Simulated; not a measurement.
Reactions of `CB[CH](F)[AlH2]`.

Calculated with an electronic-structure code (gas phase, PBE0-D4/def2-TZVP geometries, no zero-point term in ΔE). CCSD(T)/CBS adds triple-zeta CCSD(T) − MP2 to the extrapolated MP2 energy (def2 sets, frozen cores). This one scheme is used for every species. Double bonds are as drawn, so ΔE can hold a change between cis and trans. DFT in def2-TZVPP. One conformer a species, not always the lowest.

```json
{"reaction": "`CB[CH](F)[AlH2]` + HCl → `[AlH2][Cl]` + `CBCF`", "ωB97X-V (eV)": "-1.75", "CCSD/CBS(def2) (eV)": "-1.80", "CCSD(T)/CBS(def2) (eV)": "-1.68"}
{"reaction": "`CB[CH](F)[AlH2]` + H₂ → `F[CH2][AlH2]` + `BC`", "ωB97X-V (eV)": "0.11", "CCSD/CBS(def2) (eV)": "0.06", "CCSD(T)/CBS(def2) (eV)": "0.20"}
{"reaction": "`CB[CH](F)[AlH2]` + `N[SiH3]` → `CBN[SiH3]` + `F[CH2][AlH2]`", "ωB97X-V (eV)": "-1.08", "CCSD/CBS(def2) (eV)": "-1.12", "CCSD(T)/CBS(def2) (eV)": "-1.04"}
{"reaction": "`CB[CH](F)[AlH2]` + `F/C=C\\S` → `F/C=C/[S][AlH2]` + `CBCF`", "ωB97X-V (eV)": "-1.08", "CCSD/CBS(def2) (eV)": "-1.09", "CCSD(T)/CBS(def2) (eV)": "-1.03"}
{"reaction": "`CB[CH](F)[AlH2]` → `C[BH][Al]([CH3])[F]`", "ωB97X-V (eV)": "-2.50", "CCSD/CBS(def2) (eV)": "-2.69", "CCSD(T)/CBS(def2) (eV)": "-2.59"}
{"reaction": "`CB[CH](F)[AlH2]` + `C=N` → `C=NBC` + `F[CH2][AlH2]`", "ωB97X-V (eV)": "-0.83", "CCSD/CBS(def2) (eV)": "-0.84", "CCSD(T)/CBS(def2) (eV)": "-0.77"}
{"reaction": "`CB[CH](F)[AlH2]` + `NC[SiH2]N` → `NC[SiH2][NH][AlH2]` + `CBCF`", "ωB97X-V (eV)": "-1.07", "CCSD/CBS(def2) (eV)": "-1.13", "CCSD(T)/CBS(def2) (eV)": "-1.04"}
{"reaction": "`CB[CH](F)[AlH2]` + H₂O → `CBC(O)F` + `[AlH3]`", "ωB97X-V (eV)": "0.58", "CCSD/CBS(def2) (eV)": "0.69", "CCSD(T)/CBS(def2) (eV)": "0.79"}
{"reaction": "`CB[CH](F)[AlH2]` → `FBC[CH2][AlH2]`", "ωB97X-V (eV)": "-1.71", "CCSD/CBS(def2) (eV)": "-1.82", "CCSD(T)/CBS(def2) (eV)": "-1.76"}
{"reaction": "`CB[CH](F)[AlH2]` + H–F → `CBF` + `F[CH2][AlH2]`", "ωB97X-V (eV)": "-1.31", "CCSD/CBS(def2) (eV)": "-1.28", "CCSD(T)/CBS(def2) (eV)": "-1.16"}
```

Largest T1 diagnostic: 0.014, for `C=NBC`.

Wall times of runs on species here (2 to 14 atoms): PBE0-D4/def2-TZVPP single point (22 runs), 0.05 to 4.5 s each; wB97X-V/def2-TZVPP single point (22 runs), 0.15 to 12 s each; PBE0-D4/def2-TZVP relaxation (22 runs), 0.15 s to 3.1 min each; CCSD(T)/def2-TZVPP single point (22 runs), 0.1 s to 16 min each; PBE0-D4/def2-TZVP vibrational analysis (16 runs), 0.15 s to 2.7 min each. They ran on 2 to 4 threads of various AMD EPYC, Arm Neoverse and Intel Xeon processors (where recorded). Some hosts were shared, so the times are rough. The program was a development build.
